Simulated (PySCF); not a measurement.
Two species compared at the same levels of theory.

First species: C₆H₁₆OP₂.
Geometry (GFN2-xTB, Å), atoms numbered from 1 in this order:
```xyz
25
C6H16OP2 angstrom
C     -3.4864   -0.1203    0.3010
C     -2.2241    0.3257   -0.4217
P     -1.2549   -1.1712   -0.8367
O     -2.0079   -2.1812   -1.5866
C      0.2606   -0.6516   -1.7236
C      0.9971    0.5280   -1.1171
P      1.0916    0.3911    0.7354
C      2.2401    1.8099    1.0230
C      2.3238   -0.9803    0.8585
H     -3.2278   -0.6233    1.2317
H     -4.0355   -0.8235   -0.3227
H     -4.1294    0.7277    0.5291
H     -2.4749    0.8174   -1.3675
H     -1.6367    1.0083    0.1928
H     -0.8158   -1.6298    0.4031
H      0.8929   -1.5450   -1.7629
H     -0.0618   -0.4477   -2.7517
H      0.4599    1.4551   -1.3372
H      2.0043    0.6137   -1.5390
H      1.7222    2.7402    0.7966
H      2.5243    1.8220    2.0737
H      3.1353    1.7314    0.4071
H      3.1671   -0.8143    0.1886
H      2.6810   -1.0309    1.8859
H      1.8439   -1.9273    0.6170
```

Second species: C9H8FN.
Geometry (GFN2-xTB, Å), atoms numbered from 1 in this order:
```
atom  x, y, z in Å
C1    -2.6104   -0.5535   -0.2938
C2    -1.7526    0.0218    0.8355
C3    -0.3016   -0.0093    0.4567
C4     0.3125    1.0692   -0.1593
C5     1.6528    1.0091   -0.5407
C6     2.2523    2.1283   -1.1642
N7     2.7356    3.0364   -1.6698
C8     2.4027   -0.1443   -0.3099
C9     1.8054   -1.2288    0.3009
C10    0.4737   -1.1463    0.6692
F11   -0.0887   -2.2166    1.2656
H12   -2.4694    0.0178   -1.2087
H13   -3.6614   -0.5190   -0.0200
H14   -2.3385   -1.5885   -0.4869
H15   -2.0540    1.0511    1.0362
H16   -1.9083   -0.5686    1.7402
H17   -0.2531    1.9705   -0.3463
H18    3.4394   -0.1826   -0.6076
H19    2.3538   -2.1372    0.4953
```

Levels: PBE0/pcSseg-1 for dipole moment, HOMO energy, LUMO energy and HOMO–LUMO gap; GFN2-xTB for rotational constant A and rotational constant C. Geometries: GFN2-xTB. All species are isolated and taken at one optimised geometry, non-relativistic unless stated. Electronic properties by PySCF.

The conformers computed, where there is a choice (atom-mapped SMILES and torsion angles):
- `[CH3:1][CH2:2][P@@H:3](=[O:4])[CH2:5][CH2:6][P:7]([CH3:8])[CH3:9]`: C1–C2–P3–O4 54°, C2–P3–C5–C6 45°, P3–C5–C6–P7 43°, C5–C6–P7–C8 172°
- `[CH3:1][CH2:2][c:3]1[cH:4][c:5]([C:6]#[N:7])[cH:8][cH:9][c:10]1[F:11]`: C1–C2–C3–C4 92°

**Question.** Which of the two has the higher HOMO–LUMO gap, and by how much?

**Answer.** The first: 7.41 eV against 6.12 eV, a difference of 1.29 eV.

**Question.** Which has the higher rotational constant A?

**Answer.** The second: 1.978 GHz against 1.871 GHz, a difference of 0.107 GHz.

**Question.** Which of the two has the higher HOMO energy, and by how much?

**Answer.** The first: -6.74 eV against -7.63 eV, a difference of 0.89 eV.

**Question.** Which has the higher dipole moment?

**Answer.** The first: 4.85 D against 3.65 D, a difference of 1.20 D.

**Question.** Which has the higher rotational constant C?

**Answer.** The first: 0.577 GHz against 0.571 GHz, a difference of 0.006 GHz.

**Question.** Which of the two has the higher LUMO energy, and by how much?

**Answer.** The first: 0.67 eV against -1.51 eV, a difference of 2.18 eV.

On the first: The dipole equals about 16.2 × 10⁻³⁰ C·m (1 D = 3.33564 × 10⁻³⁰ C·m).

On the second: In atomic units the dipole is 1.44 e·bohr (1 au = 2.5417 D).

Timing: of two timed runs behind this (PBE0/pcSseg-1 NMR shielding; inputs of 19 to 25 atoms), the shorter took 2.2 min of wall time and the longer 2.7 min, on one thread (processor not recorded).
